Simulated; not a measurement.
Species: the protactinium ion Pa+. Configuration: [Rn] 5f2 7s2.

Method: Dirac Kohn-Sham, PBE, spin-unpolarised, spherical densities, point nucleus; open shells fill j = l - 1/2 first; computed with a radial shooting solver on a logarithmic mesh with Libxc functionals.

Energy parts (eV):
total: -742920.88
kinetic: 906410.93
electron-nucleus: -1913621.83
Hartree: 277050.18
exchange-correlation: -12760.16

Orbitals (lengths in bohr, moments of r in powers of bohr):
orbital,occ.,eigenvalue (eV),<r>,small-component weight
1s1/2,2,-112800.8,0.01386,1.24e-01
2s1/2,2,-20983.41,0.05744,2.93e-02
2p1/2,2,-20221.16,0.04660,2.94e-02
2p3/2,4,-16593.56,0.05670,2.49e-02
3s1/2,2,-5280.956,0.1495,1.00e-02
3p1/2,2,-4935.846,0.1406,9.97e-03
3p3/2,4,-4102.424,0.1588,8.66e-03
3d3/2,4,-3556.039,0.1370,8.56e-03
3d5/2,6,-3386.078,0.1424,8.23e-03
4s1/2,2,-1340.363,0.3256,3.62e-03
4p1/2,2,-1185.633,0.3242,3.51e-03
4p3/2,4,-969.6079,0.3605,3.01e-03
4d3/2,4,-723.1933,0.3579,2.80e-03
4d5/2,6,-683.3708,0.3688,2.68e-03
4f5/2,6,-359.8750,0.3597,2.34e-03
4f7/2,8,-349.6107,0.3651,2.29e-03
5s1/2,2,-300.2223,0.6827,1.14e-03
5p1/2,2,-240.8597,0.7118,1.05e-03
5p3/2,4,-190.6404,0.7911,8.80e-04
5d3/2,4,-104.0649,0.8919,6.91e-04
5d5/2,6,-96.6695,0.9204,6.54e-04
5f5/2,2,-9.6573,1.541,2.65e-04
5f7/2,0,-8.9421,1.589,2.52e-04
6s1/2,2,-52.5861,1.511,2.76e-04
6p1/2,2,-35.6120,1.691,2.20e-04
6p3/2,4,-27.3717,1.920,1.71e-04
7s1/2,2,-9.7184,3.767,4.51e-05

The highest occupied level is 5f5/2 at -9.657 eV. The density falls to 0.001 e/bohr^3 at r = 5.03 bohr.

The run behind this took 0.3 s of wall time on one thread (processor not recorded).
